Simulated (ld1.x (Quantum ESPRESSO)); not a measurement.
Building the TM potential for Cs (PBE, fully relativistic).

caesium, norm-conserving Troullier–Martins (Kleinman–Bylander form), made with ld1.x (Quantum ESPRESSO) 7.5 (PBE, fully relativistic). Core [Xe], reference 5d0 6s1 6p0. Waves: 6s (bound): rc 4.20 bohr; 6p (bound, empty): rc 3.50 bohr; 5d (bound, empty): rc 4.20 bohr; 4f channel at 0.15 Ry: rc 3.15 bohr. Local part: all-electron potential smoothed inside 2.55 bohr (lloc = -2). Core correction: a·sin(br)/r model core inside 2.50 bohr.

Open shells are filled in proportion to 2j + 1 (rel_dist='average').

All-electron outer shells of the reference configuration (PBE, scalar-relativistic, ld1.x):

```csv
shell,level (eV),outermost node (bohr),outermost maximum (bohr)
5s,-26.73,0.82,1.54
5p,-13.52,0.89,1.79
6s,-2.09,2.11,4.80
6p,-0.74,2.61,6.72
5d,-0.38,1.06,3.51
```

(1) Estimate the cutoffs (Ry, on a coarse ladder) from which the occupation-weighted sum of valence levels, in a spherical-Bessel basis at the reference potential, stays within 10 and 1 mRy of its value at 400 Ry.

(2) Does the potential have ghost states?

Results:

(1) 6 Ry and 6 Ry.

(2) Ghost states, extra bound levels that the all-electron valence spectrum of the same l lacks: p1/2 at -314.7 eV, p3/2 at -67.4 eV, s at -10.2 eV, p3/2 at -0.27 eV. A true bound ghost makes a file unfit for plane-wave use.

Its largest configuration-test error is -6.2 meV (5d1 6s0 6p0). 1 of 4 tests not solved or not reliable. Not counted: 5d0 6s0 6p1 (solver errors, printed error -1.0 eV).

Time and hardware: the calculation behind this took 1.7 s on one thread (processor not recorded).
